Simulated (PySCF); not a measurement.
**Highest orbital energy against ionisation energy along the alkaline earths**

Calculated with PySCF 2.14, no spin-orbit coupling. Each cell gives −ε(HOMO) / ΔSCF in eV; NIST values include spin-orbit coupling, (s) semi-empirical, (t) theoretical.

```
                             species              UHF              LDA              PBE             PBE0           r2SCAN  NIST (lowest levels)
 Be⁺ (aug-cc-pVTZ-DK, spin-free X2C)  18.130 / 18.128  14.297 / 18.251  14.464 / 18.494  15.477 / 18.455  14.596 / 18.185                18.211
 Mg⁺ (aug-cc-pVTZ-DK, spin-free X2C)  14.758 / 14.745  12.009 / 15.374  11.922 / 15.363  12.730 / 15.257  12.072 / 15.043                15.035
Ca⁺ (aug-cc-pVTZ-X2C, spin-free X2C)  11.377 / 11.355   9.504 / 12.158   9.339 / 12.035   9.951 / 11.920   9.417 / 11.710                11.872
Sr⁺ (aug-cc-pVTZ-X2C, spin-free X2C)  10.474 / 10.444   8.868 / 11.353   8.670 / 11.184   9.227 / 11.057   8.750 / 10.853                11.030
Ba⁺ (aug-cc-pVTZ-X2C, spin-free X2C)    9.400 / 9.367   8.058 / 10.309   7.855 / 10.127    8.349 / 9.998    7.910 / 9.796                10.004
Ra⁺ (aug-cc-pVTZ-X2C, spin-free X2C)    9.486 / 9.433   8.153 / 10.450   7.943 / 10.254   8.447 / 10.123    8.018 / 9.930                10.147
```

Question: How far is −ε(HOMO) from ΔSCF on average for each method, and why?

Answer: UHF 0.03 eV; LDA -2.83 eV; PBE -2.88 eV; PBE0 -2.11 eV; r2SCAN -2.46 eV. Hartree-Fock orbital energies lack relaxation and so exceed the ΔSCF value; semilocal functionals have convex E(N) from self-interaction, so their HOMO lies far too high; exact exchange moves hybrids part of the way back.
